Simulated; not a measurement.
U I, configuration [Hg] 5f3 6p5 6d2 7s2 (not the ground configuration). Calculated with a radial shooting solver on a logarithmic mesh with Libxc functionals: scalar-relativistic Kohn-Sham, r2SCAN, spin-polarised, spherical densities, finite nucleus; open shells are filled with parallel spins first (spin-orbit coupling, left out, can overturn this in heavy ions); meta-GGA in the generalised Kohn-Sham scheme; Fermi nuclear charge, rms radius 5.8571 fm.

X-ray form factor f0, the Fourier transform of the density (f0(0) = 92):

sin(theta)/lambda (1/angstrom),f0 (electrons)
0.05,90.192
0.1,86.041
0.15,81.370
0.2,76.856
0.25,72.582
0.3,68.576
0.4,61.458
0.5,55.430
0.6,50.239
0.8,41.792
1,35.383
1.25,29.204
1.5,24.281
2,17.596

Time and hardware: the run behind this needed 0.41 s of wall time on one thread of Arm Neoverse N1. The host was shared with other jobs.
